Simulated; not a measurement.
Values are calculated unless marked as measured or tabulated.
No36+, configuration [Kr] 4d10 4f14 5s2 5p4 (the NIST ground configuration).

Code: a radial shooting solver on a logarithmic mesh with Libxc functionals. Model: scalar-relativistic Kohn-Sham, SCAN, spin-polarised, spherical densities, finite nucleus; open shells are filled with parallel spins first (spin-orbit coupling, left out, can overturn this in heavy ions); meta-GGA in the generalised Kohn-Sham scheme; Fermi nuclear charge, rms radius 5.9 fm (estimated from 0.836 A^(1/3) + 0.57 fm).

Energy parts (eV):
total: -977730.41
kinetic: 1212174.68
electron-nucleus: -2450718.42
Hartree: 275069.60
exchange-correlation: -14256.28

Orbitals (lengths in bohr, moments of r in powers of bohr; r(90%) holds 90 % of the orbital's charge):
orbital  occ.  eigenvalue (eV)  r(90%)      <r^2>       <r^4>  <1/r>
1s up       1        -151288.1  0.0218  0.0001927   1.106e-07  149.8
1s down     1        -151287.2  0.0218  0.0001927   1.106e-07  149.8
2s up       1        -30476.39  0.0765   0.002834  0.00001429  35.43
2s down     1        -30475.75  0.0765   0.002834  0.00001429  35.43
2p up       3        -24498.66  0.0770   0.002704  0.00001472  27.64
2p down     3        -24497.77  0.0770   0.002704  0.00001471  27.64
3s up       1        -8814.437   0.185    0.01817   0.0004996  12.92
3s down     1        -8813.630   0.185    0.01817   0.0004995  12.92
3p up       3        -7186.061   0.198    0.02042   0.0006527  10.78
3p down     3        -7185.220   0.198    0.02042   0.0006526  10.78
3d up       5        -5995.630   0.187    0.01719   0.0005123  9.850
3d down     5        -5994.720   0.187    0.01719   0.0005123  9.850
4s up       1        -3195.751   0.382    0.08099    0.009304  5.703
4s down     1        -3194.805   0.382    0.08105    0.009313  5.698
4p up       3        -2658.687   0.420    0.09673     0.01346  4.884
4p down     3        -2658.046   0.420    0.09672     0.01345  4.882
4d up       5        -2198.779   0.441     0.1031     0.01597  4.419
4d down     5        -2197.783   0.440     0.1030     0.01592  4.420
4f up       7        -1746.888   0.433    0.09373     0.01459  4.097
4f down     7        -1745.516   0.433    0.09356     0.01452  4.099
5s up       1        -1519.651   0.712     0.2913      0.1145  2.835
5s down     1        -1513.529   0.711     0.2901      0.1137  2.846
5p up       3        -1322.097   0.779     0.3483      0.1642  2.504
5p down     1        -1315.171   0.779     0.3477      0.1639  2.509

The highest occupied level is 5p down at -1315.2 eV. The electron density at the nucleus is 1.636e+07 e/bohr^3 (large components only). Summed over all electrons, <r^2> = 5.411 bohr^2, which gives a Langevin (diamagnetic) susceptibility term of -4.29 x 10^-6 cm^3/mol. The density falls to 0.001 e/bohr^3 at r = 1.26 bohr. For comparison, the ionisation energy in NIST's Atomic Spectra Database is 1300 eV (theoretical). In exact Kohn-Sham theory the highest level is minus the ionisation energy, but local and semilocal functionals leave it too shallow, through self-interaction and a potential that decays too fast; potentials with the right tail come closer. Spin moment in Bohr magnetons: 2.

Time and hardware: the calculation behind this took 0.26 s of wall time on one thread (processor not recorded).
